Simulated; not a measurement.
Start from `CCCI` and change one atom or group to get `CCC[SiH2]S`.

PBE0-D4/def2-TZVP geometries, multiplicity 1. Each molecule was computed in one conformer, which needn't be the lowest.

Elements past krypton have def2 core potentials.

| property | `CCCI` |
| --- | --- |
| LUMO energy (PBE/def2-TZVPP) / eV | -1.56 |
| HOMO energy (ωB97M-V/def2-TZVPP) / eV | -9.33 |
| HOMO energy (PBE/def2-TZVPP) / eV | -6.01 |
| LUMO energy (ωB97M-V/def2-TZVPP) / eV | 1.29 |
| HOMO–LUMO gap (B3LYP/def2-TZVPP) / eV | 6.03 |
| size of the dipole moment (ωB97M-V/def2-TZVPP) / D | 2.03 |

Q: Give the same properties after the change, and the shifts. (Best estimate.)

A: the program gave:
```
                                          property  `CCC[SiH2]S`  shift
                 LUMO energy (PBE/def2-TZVPP) / eV         -0.49   1.07
             HOMO energy (ωB97M-V/def2-TZVPP) / eV         -9.47  -0.14
                 HOMO energy (PBE/def2-TZVPP) / eV         -6.06  -0.05
             LUMO energy (ωB97M-V/def2-TZVPP) / eV          2.06   0.77
             HOMO–LUMO gap (B3LYP/def2-TZVPP) / eV          7.14   1.11
size of the dipole moment (ωB97M-V/def2-TZVPP) / D          1.74  -0.29
```

With PBE0 the HOMO falls by 0.12 eV and the LUMO rises by 1.03 eV, so the gap widens by about 1.15 eV. PBE moves the HOMO by -0.05 eV and ωB97M-V by -0.14 eV. Dipoles are sizes alone; their direction can turn.

B3LYP here is the variant with VWN-RPA as its local correlation; programs differ in this.

Spin–orbit coupling is left out; it splits and shifts lone-pair levels of the heavy atoms by tenths of an eV.

Positive LUMOs are unbound, so they and the gaps depend on the basis.

Wall-clock times of runs on species here (11 to 15 atoms): PBE0-D4/def2-TZVPP single point (2 runs), 2 to 2.6 s each on 2 to 4 threads, plus one NVIDIA H100 GPU for one of the runs; wB97M-V/def2-TZVPP single point (2 runs), 3.5 to 10 s each on 2 to 4 threads, plus one NVIDIA H100 GPU for one of the runs; PBE0-D4/def2-TZVP relaxation (2 runs), 12 to 18 s each on 2 to 4 threads, plus one NVIDIA H100 GPU for one of the runs. They ran on AMD EPYC 7R13 or Arm Neoverse V2. The hosts and some GPUs were shared with other jobs. The program was a development build.
